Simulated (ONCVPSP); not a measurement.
# Logarithmic derivatives: U, ONCV

| Property | Result |
| --- | --- |
| Element | U |
| Generator | ONCVPSP 4.0.1 |
| Type | optimised norm-conserving Vanderbilt (ONCV) |
| Functional | PBE |
| Relativity | scalar-relativistic |
| Frozen core | [Xe] 4f14 5d10 |
| Valence charge | 14 |
| Reference configuration | 5f3 6s2 6p6 6d1 7s2 |
| Partial waves | 6s+7s: rc 2.75 bohr, ncon 4, nbas 7, qcut 3.5 1/bohr, 2 projectors; 6p: rc 2.95 bohr, ncon 4, nbas 8, qcut 5.6 1/bohr, 2 projectors, debl 2.5 Ha; 6d: rc 4.00 bohr, ncon 4, nbas 7, qcut 4 1/bohr, 3 projectors, debl 1.7 Ha; 5f: rc 2.05 bohr, ncon 5, nbas 10, qcut 10.1 1/bohr, local |
| Local potential | the f channel |
| Core correction | none |

The phase is arctan(r·R′/R) of the radial function R(r), unwrapped; energies in Ha, scanned from -3 to 5 Ha. A pole is an energy at which the radial function vanishes at the test radius. The pseudo phase is shifted by a multiple of π to meet the all-electron one at the reference energy, and phase errors are pseudo minus all-electron; the curves can meet again beyond the range given. Levels narrower than the energy grid can be missing from the lists of poles.

**Question.** For each channel, where are the poles, and over which energies does the pseudopotential scatter like the atom?

**Answer.**

```tsv
channel	radius (bohr)	reference energy (Ha)	poles, all-electron	poles, pseudo	unbroken range about the reference energy with phases within 0.05 rad	phase error 1 Ha above the reference energy (rad)
s	2.79	-0.16	-1.70, 1.77	-2.97, -1.70, 1.70, 4.70	-3.0 to 2.5	-0.002
p	3.00	-0.85	-0.73, 2.19	-0.73, 1.00, 2.19	below 1.0	-0.009
d	4.07	-0.09	0.06, 1.47, 3.75	0.06, 1.47, 3.75	below 4.9	+0.000
f	2.08	-0.12	0.24	0.25	below 0.9	+0.042
```

Note: ghosts flagged at negative energy: s at -80.7 eV; GHOST(+) flagged for p at 27.7 eV, d at 166.2 eV. A true bound ghost makes a file unfit for plane-wave use.

Phases in the s channel:

| E (Ha) | all-electron | pseudo |
| --- | --- | --- |
| -2.98 | 1.364 | 4.497 |
| -2.76 | 1.347 | 1.348 |
| -2.54 | 1.325 | 1.325 |
| -2.32 | 1.289 | 1.289 |
| -2.10 | 1.212 | 1.212 |
| -1.88 | 0.619 | 0.620 |
| -1.66 | -1.629 | -1.629 |
| -1.44 | -1.768 | -1.768 |
| -1.22 | -1.838 | -1.838 |
| -1.00 | -1.907 | -1.907 |
| -0.78 | -1.998 | -1.998 |
| -0.56 | -2.144 | -2.144 |
| -0.34 | -2.424 | -2.424 |
| -0.12 | -3.012 | -3.012 |
| 0.10 | -3.766 | -3.767 |
| 0.32 | -4.190 | -4.191 |
| 0.54 | -4.391 | -4.393 |
| 0.76 | -4.503 | -4.505 |
| 0.98 | -4.574 | -4.576 |
| 1.20 | -4.624 | -4.628 |
| 1.42 | -4.663 | -4.668 |
| 1.64 | -4.696 | -4.703 |
| 1.86 | -4.724 | -4.735 |
| 2.08 | -4.752 | -4.769 |
| 2.30 | -4.780 | -4.807 |
| 2.52 | -4.812 | -4.858 |
| 2.74 | -4.849 | -4.940 |
| 2.96 | -4.899 | -5.122 |
| 3.18 | -4.974 | -5.852 |
| 3.40 | -5.107 | -7.244 |
| 3.62 | -5.412 | -7.582 |
| 3.84 | -6.262 | -7.698 |
| 4.06 | -7.137 | -7.759 |
| 4.28 | -7.453 | -7.799 |
| 4.50 | -7.587 | -7.830 |
| 4.72 | -7.661 | -7.856 |
| 4.94 | -7.707 | -7.881 |

The phases are scanned on a grid, which can step over a narrow ghost, so a range of agreement may be shorter than given.

Run time: the ONCVPSP run behind this took 6.4 s on one thread (processor not recorded).
